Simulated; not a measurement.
The dubnium ion Db4+, configuration [Hg] 5f14 6p4 6d1 6f2 (not the ground configuration). Method: scalar-relativistic Kohn-Sham, OLYP, spin-polarised, spherical densities, finite nucleus; open shells are filled with parallel spins first (spin-orbit coupling, left out, can overturn this in heavy ions); Fermi nuclear charge, rms radius 5.96 fm (estimated from 0.836 A^(1/3) + 0.57 fm); computed with a radial shooting solver on a logarithmic mesh with Libxc functionals.

Local quantities along the radius. ELF = 1/(1 + alpha^2) is the electron localisation function; alpha = (tau - tau_W)/tau_unif compares the Pauli kinetic energy density with that of the uniform gas (summed over spins). tau is taken from the large components.

```
   r/bohr * ELF (the largest magnitude, 1, reaches the edge; | marks zero)
0.0007673 |                                                      *
 0.001057 |                                                      *
 0.001444 |                                                      *
 0.001988 |                                                      *
 0.002716 |                                                      *
  0.00374 |                                                      *
  0.00511 |                                                     *
 0.007037 |                                                 *
 0.009613 |                                     *
  0.01324 |                    *
  0.01809 |                    *
  0.02491 |                                  *
  0.03403 |                                        *
  0.04686 |                             *
  0.06402 |                  *
  0.08816 |                                 *
   0.1204 |                                  *
   0.1659 |                 *
   0.2266 |                                  *
    0.312 |                                *
   0.4263 |               *
   0.5871 |                                  *
    0.802 |                             *
    1.104 |                        *
    1.509 |                     *
    2.078 |     *
    2.839 |  *
    3.909 | *
    5.341 *
    7.355 *
```

On this mesh the ELF has minima near r = 0.015, 0.064, 0.17, 0.43 bohr, which separate the shells, and maxima near 0.034 (0.75), 0.10 (0.70), 0.27 (0.71), 0.59 (0.64).

Self-consistent cycle (total energy in hartree, residual of the potential): 1: -39407.26832, 3e+01; 2: -39447.24142, 2e+01; 3: -39453.54871, 2e+00; 4: -39452.36922, 1e+00; 5: -39452.58652, 3e-01; 6: -39452.61387, 5e-02; 7: -39452.61565, 3e-03; 8: -39452.61565, 2e-03; 9: -39452.61566, 8e-04; 10: -39452.61566, 4e-04; 11: -39452.61567, 2e-05; 12: -39452.61566, 2e-05; 13: -39452.61566, 2e-07; 14: -39452.61566, 8e-08; 15: -39452.61566, 5e-09.

The run behind this took 0.59 s on one thread (processor not recorded).
